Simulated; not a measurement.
Species: the nobelium ion No18+. Configuration: [Hg] 5f4.

All-electron calculation, scalar-relativistic Kohn-Sham, LDA (Slater exchange, VWN5 correlation), spin-polarised, spherical densities, finite nucleus; open shells are filled with parallel spins first (spin-orbit coupling, left out, can overturn this in heavy ions); Fermi nuclear charge, rms radius 5.9 fm (estimated from 0.836 A^(1/3) + 0.57 fm). Program: a radial shooting solver on a logarithmic mesh with Libxc functionals.

Energy parts (hartree):
| part | energy |
|---|---|
| total | -36420.7303 |
| kinetic | 45016.6989 |
| electron-nucleus | -93012.1093 |
| Hartree | 12112.6844 |
| exchange-correlation | -538.0042 |

Orbitals (lengths in bohr, moments of r in powers of bohr; r(90%) holds 90 % of the orbital's charge):
orbital  occ.  eigenvalue (hartree)  r(90%)       <r^4>
1s up       1             -5520.762  0.0218   1.108e-07
1s down     1             -5520.762  0.0218   1.108e-07
2s up       1             -1087.430  0.0766  0.00001435
2s down     1             -1087.427  0.0766  0.00001435
2p up       3             -869.0906  0.0770  0.00001474
2p down     3             -869.0883  0.0770  0.00001474
3s up       1             -294.0491   0.186   0.0005047
3s down     1             -294.0124   0.186   0.0005046
3p up       3             -234.8169   0.199   0.0006589
3p down     3             -234.7781   0.199   0.0006588
3d up       5             -191.3690   0.188   0.0005174
3d down     5             -191.3371   0.188   0.0005173
4s up       1             -89.59580   0.386    0.009662
4s down     1             -89.56943   0.386    0.009660
4p up       3             -70.29542   0.426     0.01425
4p down     3             -70.27044   0.426     0.01423
4d up       5             -53.73656   0.449     0.01735
4d down     5             -53.70871   0.449     0.01731
4f up       7             -37.24278   0.448     0.01694
4f down     7             -37.20455   0.448     0.01689
5s up       1             -31.44853   0.757      0.1453
5s down     1             -31.33947   0.756      0.1446
5p up       3             -25.03874   0.856      0.2362
5p down     3             -24.90976   0.855      0.2353
5d up       5             -19.06219   0.969      0.3812
5d down     5             -18.92272   0.968      0.3808
5f up       4             -13.26954    1.14      0.7227
5f down     0             -13.12800    1.15      0.7291
6s up       1             -14.42554    1.40       1.710
6s down     1             -14.30687    1.40       1.731

The highest occupied level is 5f up at -361.08 eV. For comparison, the ionisation energy in NIST's Atomic Spectra Database is 394 eV (theoretical). In exact Kohn-Sham theory the highest level is minus the ionisation energy, but local and semilocal functionals leave it too shallow, through self-interaction and a potential that decays too fast; potentials with the right tail come closer. Spin moment in Bohr magnetons: 4. Summed over all electrons, <r^2> = 16.91 bohr^2, which gives a Langevin (diamagnetic) susceptibility term of -13.4 x 10^-6 cm^3/mol. The electron density at the nucleus is 1.629e+07 e/bohr^3 (large components only). The spin density at the nucleus is -53.08 e/bohr^3 (1s 0.30, 2s -8.62, 3s -34.02, 4s 21.82, 5s -98.11, 6s 65.53).

Time and hardware: the calculation behind this took 0.3 s of wall time on one thread (processor not recorded).
